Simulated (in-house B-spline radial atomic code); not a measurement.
Ionising Bk7+ with different functionals

Computed with an all-electron radial atomic-structure program (B-spline basis): scalar-relativistic (spin-free X2C) Hamiltonian, Fermi nucleus of rms radius 5.81532 fm, spin-polarised at highest spin, spherical fractional occupations for the functionals, and exact exchange of hybrids averaged over the configuration. The ionisation energy is the difference of two self-consistent energies, [Rn] 5f4 → [Xe] 4f14 5d10 5f6 6s2 6p3, without Breit or QED terms; ε is the level of the shell that loses the electron (its least bound occupied spin orbital). The two configurations differ by more than the removed electron. There is no spin-orbit coupling in this Hamiltonian.

```tsv
method	rung	ΔSCF (eV)	-ε(6p) (eV)
PBE0	global hybrid	126.37	112.19
B3LYP	global hybrid	127.72	111.78
TPSSh	global hybrid	126.01	111.02
BHandHLYP	global hybrid	127.60	114.03
r2SCAN0	global hybrid	125.74	112.62
B97-1	global hybrid	127.17	111.85
HSE06	range-separated hybrid	126.36	111.67
wB97X	range-separated hybrid	127.06	114.53
CAM-B3LYP	range-separated hybrid	127.88	113.65
LC-wPBE	range-separated hybrid	126.57	115.07
```

Question: Among the functionals, which spreads more, the ΔSCF values or the orbital energies?

Answer: The orbital energies: ΔSCF values span about 2.14 eV and the orbital energies 4.05 eV.

Question: How do they compare with the NIST value?

Answer: NIST lists 114 eV ± 6 (tabulated theory, ground level to ground level). Errors run from +11.74 to +13.88 eV. The correlated functionals all miss on the same side by more than they spread, so the cause is common to them (spin-orbit coupling, Breit-QED terms, multiplet and fine-structure energies, or a listed next ion that isn't the cheapest removal here) and closeness doesn't rank the functionals.

Time and hardware: 10 timed runs behind this needed 1.2 to 6.4 s of wall time each (median 1.5 s), on one thread (processor not recorded).
